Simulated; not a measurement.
Valence configurations of Pa+ (all share [Rn]). Calculated with a radial shooting solver on a logarithmic mesh with Libxc functionals: Dirac Kohn-Sham, PBEsol, spin-unpolarised, spherical densities, finite nucleus; open shells are shared between the two j in proportion to 2j + 1; Fermi nuclear charge, rms radius 5.6995 fm. Energies are relative to 5f2 7s2; eigenvalues in eV.

valence          E (eV)  e(5f5/2)  e(5f7/2)  e(6d3/2)  e(6d5/2)  e(7p1/2)
5f2 7s2           0.000    -9.842    -9.121         -         -         -
5f2 6d0.5 7s1.5   0.578    -9.207    -8.492    -8.599    -8.027         -
5f1.5 6d0.5 7s2   0.621   -11.366   -10.605    -9.573    -8.937         -
5f2 6d1 7s1       1.205    -8.592    -7.883    -8.181    -7.627         -
5f1 6d1 7s2       1.753   -12.973   -12.173   -10.127    -9.444         -
5f2 6d1.5 7s0.5   1.878    -8.000    -7.296    -7.773    -7.236         -
5f1.5 7s2 7p0.5   2.346   -12.681   -11.911         -         -    -7.204
6d2 7s2           5.686         -         -   -11.235   -10.454         -
5f1 7s2 7p1       5.811   -15.669   -14.851         -         -    -7.910
5f2 7p2           8.093   -12.239   -11.504         -         -    -7.683

NIST lists [Rn] 5f2 7s2 as the ground configuration; this level of theory agrees among the configurations tried. The energies are those of spherical spin-averaged densities, not of single terms.

Run times: 10 timed runs behind this needed 0.14 to 0.17 s of wall time each (median 0.17 s), on one thread (processor not recorded).
